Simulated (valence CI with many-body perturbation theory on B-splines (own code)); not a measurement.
# Ladder of approximations for Es⁹⁴⁺

Calculated by relativistic CI+MBPT: three valence electrons over a frozen Dirac-Fock core [He], a basis of 11 s, 11 p, 9 d, 7 f, 5 g, 2 h, 1 i functions for each j, with the one-electron correlation potential Σ1 (screened to all orders), the two-electron term Σ2, the three-electron term Σ3, Breit, model QED; selected single and double excitations, second order for the rest (own B-spline code, finite nucleus).

No measured spectrum was set against this ion. As an estimate, large intervals hold to a few tenths of a per cent, small ones and those within an open d or f shell to about a per cent.

Each rung adds one term. CI alone is the Dirac-Coulomb CI over the frozen core; QED comes last and gives the full result, which names the levels. Energies are above (2s^2 2p1/2) J=1/2 on the same rung, in eV.

Levels are named by their leading jj configuration (3d3/2^4 stands for four electrons in 3d with j = 3/2), which in mixed levels can hold well under half, so a name can repeat and another be missing. Letters in brackets count levels of one name in rising energy.

```csv
Level,CI alone
(2s 2p1/2^2) J=1/2,456
(2s^2 2p3/2) J=3/2,5969
(2s 2p1/2 2p3/2) J=3/2 [a],6295
(2s 2p1/2 2p3/2) J=5/2,6367
(2s 2p1/2 2p3/2) J=3/2 [b],6470
(2s 2p1/2 2p3/2) J=1/2,6458
(2p1/2^2 2p3/2) J=3/2,6927
(2s 2p3/2^2) J=5/2,12301
(2s 2p3/2^2) J=1/2,12440
(2s 2p3/2^2) J=3/2,12458
(2p1/2 2p3/2^2) J=3/2,12821
(2p1/2 2p3/2^2) J=5/2,12864
(2p1/2 2p3/2^2) J=1/2,12924
(2p3/2^3) J=3/2,18862
(2s^2 3s) J=1/2,21928
(2s^2 3p1/2) J=1/2,22073
```

(1) What do these energies become with core correlation, Breit and QED?

(2) How does the ionisation energy move along the ladder, and which term matters most?

Answers

(1) (2s 2p1/2^2) J=1/2 463 (+7.6); (2s^2 2p3/2) J=3/2 5901 (-68.8); (2s 2p1/2 2p3/2) J=3/2 [a] 6227 (-68.6); (2s 2p1/2 2p3/2) J=5/2 6268 (-98.5); (2s 2p1/2 2p3/2) J=3/2 [b] 6388 (-81.6); (2s 2p1/2 2p3/2) J=1/2 6390 (-67.9); (2p1/2^2 2p3/2) J=3/2 6858 (-68.6); (2s 2p3/2^2) J=5/2 12148 (-153.1); (2s 2p3/2^2) J=1/2 12316 (-124.8); (2s 2p3/2^2) J=3/2 12317 (-140.9); (2p1/2 2p3/2^2) J=3/2 12678 (-142.5); (2p1/2 2p3/2^2) J=5/2 12696 (-168.1); (2p1/2 2p3/2^2) J=1/2 12790 (-134.3); (2p3/2^3) J=3/2 18653 (-208.9); (2s^2 3s) J=1/2 21851 (-76.2); (2s^2 3p1/2) J=1/2 21996 (-77.8).

(2) CI alone 38201, + Σ1 38201, + Σ2 38201, + Σ3 38201, + Breit 38103, + QED 38092 eV. The largest step is Breit, -98 eV. NIST lists 38100 ± 400 eV (theoretical).

The calculation behind this took 2.3 min of wall time on one thread of Arm Neoverse V2. The host was shared with other jobs.
